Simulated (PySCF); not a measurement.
Choosing a molecule for a target property.

All species are isolated and taken at one optimised geometry, non-relativistic unless stated; the electronic structure was computed with PySCF and density fitting.

Dipoles, sizes and rotational constants follow the conformer. The torsions of the flexible species, by atom-mapped SMILES:
- `[CH3:1][Si@H:2]1[CH2:3][Si@H:4]([C:5]([F:6])([F:7])[F:8])[CH2:9]1`: C3–Si4–C5–F6 -167°
- `[CH3:1][SiH:2]([CH3:3])[c:4]1[o:5][cH:6][cH:7][c:8]1[F:9]`: C1–Si2–C4–O5 60°
- `[F:1][CH2:2][C@@H:3]1[CH2:4][Si@H:5]1[F:6]`: F1–C2–C3–C4 61°
- `[CH3:1][C:2](=[O:3])[c:4]1[cH:5][p:6][c:7]([CH3:8])[p:9][cH:10]1`: C1–C2–C4–C5 -171°
- `[CH3:1][CH2:2][Si:3]([CH2:4][CH3:5])([CH2:6][Cl:7])[CH2:8][Cl:9]`: C1–C2–Si3–C4 -60°, C2–Si3–C4–C5 -60°, C2–Si3–C6–Cl7 176°, C2–Si3–C8–Cl9 51°

Question: Wanted: HOMO–LUMO gap above 6 eV (PBE0/pcSseg-1) and smallest rotational constant above 1 GHz (GFN2-xTB), at GFN2-xTB geometries. Which candidate meets both?
A. `CC(=O)c1cpc(C)pc1`
B. `C[Si@H]1C[Si@H](C(F)(F)F)C1`
C. `C[SiH](C)c1occc1F`
D. `FC[C@@H]1C[Si@H]1F`

Answer: D. Computed values:
```
                    species  HOMO–LUMO gap  smallest rotational constant
          CC(=O)c1cpc(C)pc1        5.06 eV                     0.495 GHz
          C[SiH](C)c1occc1F        6.55 eV                     0.773 GHz
         FC[C@@H]1C[Si@H]1F        7.86 eV                     1.571 GHz
C[Si@H]1C[Si@H](C(F)(F)F)C1        8.12 eV                     0.607 GHz
```

Question: Wanted: dipole moment between 2 D and 3 D (PBE0/pcSseg-1) and HOMO energy below -7 eV (PBE0/pcSseg-1), at GFN2-xTB geometries. Which candidate meets both?
A. `C(F)[C@@H]1C[Si@H]1F`
B. `C[Si@H]1C[Si@H](C(F)(F)F)C1`
C. `C[SiH](C)C1=C(F)C=CO1`
D. `CC[Si](CC)(CCl)CCl`

Answer: D. Computed values:
```
                    species  dipole moment  HOMO energy
      C[SiH](C)C1=C(F)C=CO1         0.80 D     -6.69 eV
       C(F)[C@@H]1C[Si@H]1F         1.30 D     -7.19 eV
         CC[Si](CC)(CCl)CCl         2.67 D     -7.82 eV
C[Si@H]1C[Si@H](C(F)(F)F)C1         3.52 D     -8.11 eV
```

Time and hardware: 5 timed runs behind this (PBE0/pcSseg-1 NMR shielding; inputs of 12 to 23 atoms) took 20 s to 2.4 min of wall time each (median 99 s), on one thread of various Arm Neoverse and Intel Xeon processors. The hosts were shared with other jobs, which can slow a run.
